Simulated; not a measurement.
Saddle point of C$_{3}$H$_{9}$Al, singlet (C₃H₉Al ([CH3][CH2][CH2][AlH2]) → C₃H₆ (C=CC) + AlH₃; bonds formed: Al1–H5; bonds broken: Al1–C2, C3–H5), PBE0-D4/def2-TZVP structure:

```xyz
13
angstrom
Al -0.6817 0.7486 1.4050
C 0.8985 0.8863 -0.0072
C -0.0424 0.1183 -0.7010
C 0.1474 -1.3514 -0.9023
H -1.5111 -0.0843 0.2319
H -0.2257 -0.2857 2.5181
H -1.3228 2.1871 1.5834
H 1.0063 1.9380 -0.2432
H 1.7527 0.3862 0.4362
H -0.6680 0.6232 -1.4308
H 0.5669 -1.8189 -0.0097
H -0.7828 -1.8559 -1.1609
H 0.8629 -1.4916 -1.7195
```

Energies are electronic, without zero-point energy. Barriers and step energies count from the start structure reached by relaxing down the imaginary mode; all methods use the PBE0-D4 structures, on which another method's saddle can fall below an end. Program: an electronic-structure code. Basis: def2-TZVPP, with def2-QZVPP for the basis limit. Cores are frozen in the correlated methods. B3LYP uses VWN-RPA correlation. Extrapolation: Hartree–Fock as exp(−7.88 √X), correlation as X^−2.97.

| method | barrier (kJ/mol) | step energy (kJ/mol) |
| --- | --- | --- |
| SPW92 | 85.4 | 73.8 |
| PBE-D4 | 94.8 | 65.2 |
| BLYP-D4 | 100.0 | 54.5 |
| r2SCAN-D4 | ? | 65.0 |
| B97M-V | 101.4 | 59.6 |
| PBE0-D4 | 109.7 | 73.5 |
| B3LYP-D4 | ? | 62.6 |
| r2SCAN0-D4 | 109.6 | 72.1 |
| BHLYP-D4 | 127.0 | 69.1 |
| CAM-B3LYP-D4 | 120.9 | 70.1 |
| wB97X-V | 123.5 | 74.2 |
| wB97M-V | 117.7 | 68.3 |
| B2PLYP | 118.7 | 69.0 |
| PBE-QIDH | 122.9 | 79.8 |
| RPA on PBE | ? | 69.0 |
| HF | 147.2 | 63.5 |
| MP2 | 128.6 | 76.3 |
| CCSD | 130.1 | 71.5 |
| CCSD(T) | 121.6 | 68.3 |

(1) Fill in the withheld barriers. (An estimate is asked for; the value comes from the calculation.)

T1 diagnostic: at most 0.015.

Results:

(1) By the calculation: RPA on PBE 119.4; r2SCAN-D4 96.7; B3LYP-D4 111.5 kJ/mol. Each is the energy of the saddle less that of the start structure, by the same method.

For comparison, the barrier by CCSD(T) at an estimated basis limit (MP2 extrapolated from triple and quadruple zeta, plus CCSD(T) − MP2 in triple zeta) is 121.7 kJ/mol.

Such eliminations are a main way in which metal alkyl precursors decompose in metal-organic vapour deposition.

Labels in which every atom is bracketed show which atoms are joined, not bond orders.

For scale, one of the runs: CCSD(T)/def2-TZVPP, 261 basis functions (an equivalent command: `dft run in.yaml --threads 4`). Hardware: 4 CPU threads, shared host. Wall time 100 s; peak host memory 6.1 GiB.
